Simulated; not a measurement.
The chlorine ion Cl7+, 10 electrons, occupied as [He] 2s2 2p5 3p1 (not the ground configuration). Calculated with a radial shooting solver on a logarithmic mesh with Libxc functionals: Dirac Kohn-Sham, PBEsol, spin-unpolarised, spherical densities, finite nucleus; open shells fill j = l - 1/2 first; Fermi nuclear charge, rms radius 3.3654 fm.

Normalised radial functions P(r) = r R(r) (large component), r in bohr:

```
   r/bohr * 2p3/2 (the largest magnitude, 1.53, reaches the edge; | marks zero)
 0.005886 *
 0.008303 *
  0.01171 |*
  0.01652 |*
  0.02312 |  *
  0.03261 |    *
    0.046 |       *
  0.06489 |             *
  0.09153 |                      *
   0.1291 |                                  *
   0.1821 |                                              *
   0.2569 |                                                      *
   0.3624 |                                                     *
   0.5111 |                                        *
   0.7153 |                      *
    1.009 |       *
    1.423 | *
    2.007 *
    2.832 *
    3.994 *
```

2p3/2: eigenvalue -350.87 eV, 0 radial nodes, <r> = 0.389 bohr, 90 % of the charge inside 0.641 bohr.

Run time: the run behind this took 0.09 s of wall time on one thread (processor not recorded).
